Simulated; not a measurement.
Input (B3LYP-D3(BJ)/def2-TZVP) for the vibrations of GaF₃ in an excited triplet state, at the triplet's own Cs geometry (the ground state is the closed-shell, trigonal planar singlet):

Input:
```yaml
crystal:
  periodic: [false, false, false]
  atoms:
    - {symbol: Ga, position_ang: [0.26721232, -0.24668693, -0.31335001]}
    - {symbol: F, position_ang: [-1.59772289, -0.19658130, 0.23182836]}
    - {symbol: F, position_ang: [-0.62546003, 1.47894354, -0.25813325]}
    - {symbol: F, position_ang: [1.30278495, -0.43266281, 1.10562158]}
basis:
  gaussian:
    orbitals: def2-TZVP
hamiltonian:
  xc: b3lyp
  dispersion: d3bj
magnetization: {spin_polarized: true, initial_magnetization: 2}
phonons: {temperatures: {t_min: 298.15, t_max: 298.15, t_step: 100}}
```

Output:

```
WARN dft: RAYON_NUM_THREADS=1 ignored (pool sized by the plan → 1); use --threads N
Functional definition: B3LYP
integrals: 0.05 GiB planned
871 factors; their error is unknown
mean field: 0.73 GiB planned
mean field evaluation 1: about -60528.1231 eV, gradient 3.8e1 eV
mean field evaluation 2: about -60504.4824 eV, gradient 9.4e1 eV
mean field evaluation 4: about -60532.1718 eV, gradient 4.3e0 eV
mean field evaluation 8: about -60532.2201 eV, gradient 1.2e-1 eV
mean field evaluation 16: about -60532.3953 eV, gradient 8.7e-4 eV
mean field -60532.39531910 eV, -2224.5244976456 hartree, gradient 4.8e-5 eV, S^2 2.007479; 2 other end points of the search recorded, 0 dependent functions left out
the calculation of the forces begins
reference -60532.39550172 eV, -2224.5245043568 hartree; 30, 28 occupied and 111, 113 virtual orbitals, 871 factors
these checks for a lower state are left out or cut short: stability, starts, cluster_reference, orbital_swaps, neighbouring_geometries, increment
integrals: 0.05 GiB planned
871 factors; their error is unknown
mean field: 0.73 GiB planned
mean field evaluation 32: about -60532.3953 eV, gradient 1.1e-4 eV
mean field -60532.39525063 eV, -2224.5244951295 hartree, gradient 2.3e-6 eV, S^2 2.007485; 0 other end points of the search recorded, 0 dependent functions left out
the calculation of the forces begins
reference -60532.39543321 eV, -2224.5245018393 hartree; 30, 28 occupied and 111, 113 virtual orbitals, 871 factors
these checks for a lower state are left out or cut short: stability, starts, cluster_reference, orbital_swaps, neighbouring_geometries, increment
integrals: 0.05 GiB planned
871 factors; their error is unknown
mean field: 0.73 GiB planned
mean field -60532.39525027 eV, -2224.5244951162 hartree, gradient 2.5e-6 eV, S^2 2.007473; 0 other end points of the search recorded, 0 dependent functions left out
the calculation of the forces begins
reference -60532.39543292 eV, -2224.5245018286 hartree; 30, 28 occupied and 111, 113 virtual orbitals, 871 factors
these checks for a lower state are left out or cut short: stability, starts, cluster_reference, orbital_swaps, neighbouring_geometries, increment
integrals: 0.05 GiB planned
871 factors; their error is unknown
mean field: 0.73 GiB planned
mean field -60532.39528555 eV, -2224.5244964128 hartree, gradient 2.4e-6 eV, S^2 2.007473; 0 other end points of the search recorded, 0 dependent functions left out
the calculation of the forces begins
reference -60532.39546817 eV, -2224.5245031239 hartree; 30, 28 occupied and 111, 113 virtual orbitals, 871 factors
these checks for a lower state are left out or cut short: stability, starts, cluster_reference, orbital_swaps, neighbouring_geometries, increment
integrals: 0.05 GiB planned
871 factors; their error is unknown
mean field: 0.73 GiB planned
mean field -60532.39528451 eV, -2224.5244963746 hartree, gradient 2.5e-6 eV, S^2 2.007486; 0 other end points of the search recorded, 0 dependent functions left out
the calculation of the forces begins
reference -60532.39546713 eV, -2224.5245030857 hartree; 30, 28 occupied and 111, 113 virtual orbitals, 871 factors
these checks for a lower state are left out or cut short: stability, starts, cluster_reference, orbital_swaps, neighbouring_geometries, increment
integrals: 0.05 GiB planned
871 factors; their error is unknown
mean field: 0.73 GiB planned
mean field -60532.39528308 eV, -2224.5244963220 hartree, gradient 1.2e-6 eV, S^2 2.007466; 0 other end points of the search recorded, 0 dependent functions left out
the calculation of the forces begins
reference -60532.39546571 eV, -2224.5245030336 hartree; 30, 28 occupied and 111, 113 virtual orbitals, 871 factors
these checks for a lower state are left out or cut short: stability, starts, cluster_reference, orbital_swaps, neighbouring_geometries, increment
integrals: 0.05 GiB planned
871 factors; their error is unknown
mean field: 0.73 GiB planned
mean field evaluation 64: about -60532.3953 eV, gradient 9.4e-5 eV
mean field -60532.39530372 eV, -2224.5244970803 hartree, gradient 1.9e-6 eV, S^2 2.007493; 0 other end points of the search recorded, 0 dependent functions left out
the calculation of the forces begins
reference -60532.39548632 eV, -2224.5245037911 hartree; 30, 28 occupied and 111, 113 virtual orbitals, 871 factors
these checks for a lower state are left out or cut short: stability, starts, cluster_reference, orbital_swaps, neighbouring_geometries, increment
integrals: 0.05 GiB planned
871 factors; their error is unknown
mean field: 0.73 GiB planned
mean field -60532.39530688 eV, -2224.5244971966 hartree, gradient 2.9e-6 eV, S^2 2.007468; 0 other end points of the search recorded, 0 dependent functions left out
the calculation of the forces begins
reference -60532.39548950 eV, -2224.5245039078 hartree; 30, 28 occupied and 111, 113 virtual orbitals, 871 factors
these checks for a lower state are left out or cut short: stability, starts, cluster_reference, orbital_swaps, neighbouring_geometries, increment
integrals: 0.05 GiB planned
871 factors; their error is unknown
mean field: 0.73 GiB planned
mean field -60532.39530712 eV, -2224.5244972054 hartree, gradient 2.4e-6 eV, S^2 2.007491; 0 other end points of the search recorded, 0 dependent functions left out
the calculation of the forces begins
reference -60532.39548974 eV, -2224.5245039165 hartree; 30, 28 occupied and 111, 113 virtual orbitals, 871 factors
these checks for a lower state are left out or cut short: stability, starts, cluster_reference, orbital_swaps, neighbouring_geometries, increment
integrals: 0.05 GiB planned
871 factors; their error is unknown
mean field: 0.73 GiB planned
mean field -60532.39531233 eV, -2224.5244973968 hartree, gradient 1.6e-6 eV, S^2 2.007484; 0 other end points of the search recorded, 0 dependent functions left out
the calculation of the forces begins
reference -60532.39549494 eV, -2224.5245041077 hartree; 30, 28 occupied and 111, 113 virtual orbitals, 871 factors
these checks for a lower state are left out or cut short: stability, starts, cluster_reference, orbital_swaps, neighbouring_geometries, increment
integrals: 0.05 GiB planned
871 factors; their error is unknown
mean field: 0.73 GiB planned
mean field -60532.39531795 eV, -2224.5244976034 hartree, gradient 2.3e-6 eV, S^2 2.007474; 0 other end points of the search recorded, 0 dependent functions left out
the calculation of the forces begins
reference -60532.39550058 eV, -2224.5245043148 hartree; 30, 28 occupied and 111, 113 virtual orbitals, 871 factors
these checks for a lower state are left out or cut short: stability, starts, cluster_reference, orbital_swaps, neighbouring_geometries, increment
integrals: 0.05 GiB planned
871 factors; their error is unknown
mean field: 0.73 GiB planned
mean field evaluation 96: about -60532.3953 eV, gradient 1.7e-6 eV
mean field -60532.39531246 eV, -2224.5244974017 hartree, gradient 1.4e-6 eV, S^2 2.007485; 0 other end points of the search recorded, 0 dependent functions left out
the calculation of the forces begins
reference -60532.39549510 eV, -2224.5245041134 hartree; 30, 28 occupied and 111, 113 virtual orbitals, 871 factors
these checks for a lower state are left out or cut short: stability, starts, cluster_reference, orbital_swaps, neighbouring_geometries, increment
integrals: 0.05 GiB planned
871 factors; their error is unknown
mean field: 0.73 GiB planned
mean field -60532.39527740 eV, -2224.5244961132 hartree, gradient 1.9e-6 eV, S^2 2.007473; 0 other end points of the search recorded, 0 dependent functions left out
the calculation of the forces begins
reference -60532.39546000 eV, -2224.5245028237 hartree; 30, 28 occupied and 111, 113 virtual orbitals, 871 factors
these checks for a lower state are left out or cut short: stability, starts, cluster_reference, orbital_swaps, neighbouring_geometries, increment
integrals: 0.05 GiB planned
871 factors; their error is unknown
mean field: 0.73 GiB planned
mean field -60532.39529857 eV, -2224.5244968912 hartree, gradient 1.5e-6 eV, S^2 2.007485; 0 other end points of the search recorded, 0 dependent functions left out
the calculation of the forces begins
reference -60532.39548120 eV, -2224.5245036026 hartree; 30, 28 occupied and 111, 113 virtual orbitals, 871 factors
these checks for a lower state are left out or cut short: stability, starts, cluster_reference, orbital_swaps, neighbouring_geometries, increment
integrals: 0.05 GiB planned
871 factors; their error is unknown
mean field: 0.73 GiB planned
mean field -60532.39528834 eV, -2224.5244965152 hartree, gradient 2.4e-6 eV, S^2 2.007474; 0 other end points of the search recorded, 0 dependent functions left out
the calculation of the forces begins
reference -60532.39547095 eV, -2224.5245032260 hartree; 30, 28 occupied and 111, 113 virtual orbitals, 871 factors
Total energy: -60532.46632644 eV, -2224.5271071175 hartree
Atom 0 at     0.267212    -0.246687    -0.313350 Å, force     0.000149     0.000066     0.000522 eV/Å
Atom 1 at    -1.597723    -0.196581     0.231828 Å, force     0.000062    -0.000095    -0.000018 eV/Å
Atom 2 at    -0.625460     1.478944    -0.258133 Å, force     0.000106    -0.000020    -0.000040 eV/Å
Atom 3 at     1.302785    -0.432663     1.105622 Å, force    -0.000318     0.000049    -0.000464 eV/Å
Dipole moment:     0.058831    -0.176333    -0.486263 e Å
Vibrations: 109.68 161.14 280.70 328.24 505.04 647.80 cm⁻¹, zero-point energy 0.126006 eV
```
